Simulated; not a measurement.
Input (wB97X-V/def2-TZVP):

Input:
```yaml
crystal:
  periodic: [false, false, false]
  atoms:
    - {symbol: Si, position_ang: [0.84824678, -0.59641019, 0.04507869]}
    - {symbol: Cl, position_ang: [-0.79182118, 0.65985134, -0.04806900]}
    - {symbol: H, position_ang: [0.77772322, -1.36293283, 1.31430731]}
    - {symbol: H, position_ang: [0.80778190, -1.50479739, -1.12823590]}
basis:
  gaussian:
    orbitals: def2-TZVP
hamiltonian:
  xc: {name: wB97X-V}
magnetization: {spin_polarized: true, initial_magnetization: 1}
relax: {f_tol: 0.003, max_steps: 100}
```

End of the output:

```
these checks for a lower state are left out or cut short: starts, cluster_reference, orbital_swaps, neighbouring_geometries, increment
integrals: 0.03 GiB planned
603 factors; their error is unknown
integrals: 0.06 GiB planned
155 factors; integrals over basis functions are off by at most 7.6e-6 eV
mean field: 0.41 GiB planned
mean field -20429.98779221 eV, -750.7882034205 hartree, gradient 5.4e-5 eV, S^2 0.751855; 0 other end points of the search recorded, 0 dependent functions left out
the calculation of the forces begins
reference -20429.98779142 eV, -750.7882033917 hartree; 17, 16 occupied and 69, 70 virtual orbitals, 603 factors
relax step   2: F+E_penalty+E_count = -20429.98779221 eV  Δ(F+E_penalty+E_count) = -1.741e-3 eV  max|allowed force component| = 2.402e-2 eV/Å  Δτ_max = 0.0103 Å  (32 SCF iters, accepted)
these checks for a lower state are left out or cut short: starts, cluster_reference, orbital_swaps, neighbouring_geometries, increment
integrals: 0.03 GiB planned
603 factors; their error is unknown
integrals: 0.06 GiB planned
155 factors; integrals over basis functions are off by at most 7.6e-6 eV
mean field: 0.41 GiB planned
mean field -20429.98782990 eV, -750.7882048058 hartree, gradient 2.0e-5 eV, S^2 0.751853; 0 other end points of the search recorded, 0 dependent functions left out
the calculation of the forces begins
reference -20429.98782912 eV, -750.7882047770 hartree; 17, 16 occupied and 69, 70 virtual orbitals, 603 factors
relax step   3: F+E_penalty+E_count = -20429.98782990 eV  Δ(F+E_penalty+E_count) = -3.770e-5 eV  max|allowed force component| = 5.627e-3 eV/Å  Δτ_max = 0.0023 Å  (27 SCF iters, accepted)
these checks for a lower state are left out or cut short: starts, cluster_reference, orbital_swaps, neighbouring_geometries, increment
integrals: 0.03 GiB planned
603 factors; their error is unknown
integrals: 0.06 GiB planned
155 factors; integrals over basis functions are off by at most 7.6e-6 eV
mean field: 0.41 GiB planned
mean field evaluation 32: about -20429.9878 eV, gradient 1.8e-2 eV
mean field -20429.98783227 eV, -750.7882048928 hartree, gradient 2.0e-5 eV, S^2 0.751853; 0 other end points of the search recorded, 0 dependent functions left out
the calculation of the forces begins
reference -20429.98783149 eV, -750.7882048640 hartree; 17, 16 occupied and 69, 70 virtual orbitals, 603 factors
relax step   4: F+E_penalty+E_count = -20429.98783227 eV  Δ(F+E_penalty+E_count) = -2.367e-6 eV  max|allowed force component| = 5.137e-4 eV/Å  Δτ_max = 0.0006 Å  (24 SCF iters, accepted)
integrals: 0.03 GiB planned
603 factors; their error is unknown
integrals: 0.06 GiB planned
155 factors; integrals over basis functions are off by at most 7.6e-6 eV
mean field: 0.41 GiB planned
mean field -20429.98783227 eV, -750.7882048928 hartree, gradient 2.0e-5 eV, S^2 0.751853; 1 other end points of the search recorded, 0 dependent functions left out
the calculation of the forces begins
reference -20429.98783149 eV, -750.7882048640 hartree; 17, 16 occupied and 69, 70 virtual orbitals, 603 factors
Total energy: -20429.98783149 eV, -750.7882048640 hartree
Atom 0 at     0.843246    -0.595314     0.044953 Å, force     0.000075     0.000181    -0.000010 eV/Å
Atom 1 at    -0.784936     0.653474    -0.047614 Å, force    -0.000239     0.000283    -0.000019 eV/Å
Atom 2 at     0.776759    -1.360189     1.315918 Å, force     0.000076    -0.000203     0.000514 eV/Å
Atom 3 at     0.806861    -1.502260    -1.130177 Å, force     0.000088    -0.000261    -0.000485 eV/Å
Dipole moment:     0.187202    -0.158412     0.011504 e Å
```
